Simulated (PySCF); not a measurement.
## TlAt: one state, many levels of theory

State: ¹Σ⁺ (singlet), closed shell. Set-up: PySCF, scalar-relativistic core potentials, basis sets Tl def2-SVP with ECP60, At def2-SVP with ECP60. De refers to Tl + At in their high-spin ground configurations, without counterpoise correction. A positive dipole means Tl(−)At(+).

```
      Level  Re (Å)  ωe (cm⁻¹)  De (eV)  μ (D)
        RHF   2.999        118     2.29  -5.38
    RHF-MP2   2.954        128     3.18    n/a
RHF-SCS-MP2   2.970        125     3.06    n/a
   RHF-CCSD   2.970        125     3.00    n/a
RHF-CCSD(T)   2.967        126     3.07    n/a
        PBE   2.964        123     3.47  -3.99
     revPBE   2.986        119     3.29  -4.19
     r²SCAN   2.948        126     3.39  -4.27
       PBE0   2.944        126     3.35  -4.35
    r²SCAN0   2.935        128     3.28  -4.46
  CAM-B3LYP   2.944        127     3.17  -4.44
     B2PLYP   2.965        125     3.23  -4.70
```

(1) Which functional lies closest to RHF-CCSD(T) in De, which farthest, and by how much do they differ from it?

(2) What does a quarter of exact exchange do here, going from PBE to PBE0?

(3) What does a quarter of exact exchange do here, going from r²SCAN to r²SCAN0?

Correlated steps freeze 8 core orbitals. Correlated levels converge slowly with the basis: in double zeta they bind strong bonds too weakly, by up to about 1 eV, and carry superposition errors of some tenths. These are scalar-relativistic numbers at best; spin–orbit coupling would shift them, the dissociation energy most. Where the molecule has an RHF reference, its open-shell atoms are computed with UHF. B2PLYP dipoles, levels and charges come from its SCF part alone.

## Answers

(1) Closest is CAM-B3LYP (-2.3 pm in Re, +0.8 % in ωe, +0.10 eV in De against RHF-CCSD(T) in the same basis), farthest PBE (-0.3 pm in Re, -2.4 % in ωe, +0.40 eV in De). CCSD(T) converges more slowly with the basis than the functionals do and binds too weakly in this one, so the order can change at the basis-set limit.

(2) PBE0 less PBE: -2.0 pm in Re, +2.4 % in ωe, -0.12 eV in De. Exact exchange removes part of the self-interaction that spreads semilocal densities, and in most molecules shortens and stiffens the bond and lowers De.

(3) r²SCAN0 less r²SCAN: -1.3 pm in Re, +1.6 % in ωe, -0.11 eV in De. Exact exchange removes part of the self-interaction that spreads semilocal densities, and in most molecules shortens and stiffens the bond and lowers De.
